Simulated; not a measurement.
Values are calculated unless marked as measured or tabulated.
Ionisation ladder of fermium, from Fm LXXXIX to Fm C. Each ion is in the ground configuration listed by NIST, and IE = E(next ion) - E(this ion), with E = 0 for the bare nucleus. Level of theory: Dirac Kohn-Sham, PBE, spin-unpolarised, spherical densities, finite nucleus; open shells fill j = l - 1/2 first; Fermi nuclear charge, rms radius 5.89 fm (estimated from 0.836 A^(1/3) + 0.57 fm) (a radial shooting solver on a logarithmic mesh with Libxc functionals).

species    configuration  E (hartree)  IE, Delta-SCF (eV)  -e(HOMO) (eV)   HOMO  IE, NIST (eV)    kind  error (eV)
Fm LXXXIX       [Ne] 3s2  -23273.1648             14901.9        14808.3  3s1/2          14800  theory      +101.9
Fm XC           [Ne] 3s1  -22725.5295             15089.5        14995.5  3s1/2          15000  theory       +89.5
Fm XCI              [Ne]  -22171.0007               30422          30186  2p3/2          30300  theory      +122.4
Fm XCII     [He] 2s2 2p5  -21052.9978               30896          30659  2p3/2          30800  theory       +95.8
Fm XCIII    [He] 2s2 2p4  -19917.5990               31370          31133  2p3/2          31300  theory       +70.4
Fm XCIV     [He] 2s2 2p3  -18764.7598               31845          31608  2p3/2          31800  theory       +45.5
Fm XCV      [He] 2s2 2p2  -17594.4598               38646          38338  2p1/2          38400  theory      +245.8
Fm XCVI     [He] 2s2 2p1  -16174.2540               39262          38954  2p1/2          39100  theory      +161.8
Fm XCVII        [He] 2s2  -14731.4099               40127          39890  2s1/2          40000  theory      +126.6
Fm XCVIII       [He] 2s1  -13256.7832               40589          40361  2s1/2          40482  theory      +106.7
Fm XCIX             [He]  -11765.1689              159153         158167  1s1/2         158171  theory      +982.4
Fm C                 1s1   -5916.3883              160993         160124  1s1/2         160808  theory      +185.1

Reference values: NIST Atomic Spectra Database (exp. = measured, semi-emp. = semi-empirical, theory = theoretical value adopted there). Errors are taken from the NIST values before rounding. The ionisation energy per charge of the ion left behind rises most, in proportion, at Fm XCIX ([He]), from 414.17 to 1607.6 eV. Spin polarisation and multiplet splitting are left out, so open shells lie too high by an amount that depends on their filling.

Beside tabulated values, note that spin-unpolarised runs miss the spin-polarisation part of the exchange energy of open shells.

Run times: 12 timed runs behind this needed 0.02 to 0.05 s of wall time each (median 0.04 s), on one thread (processor not recorded).
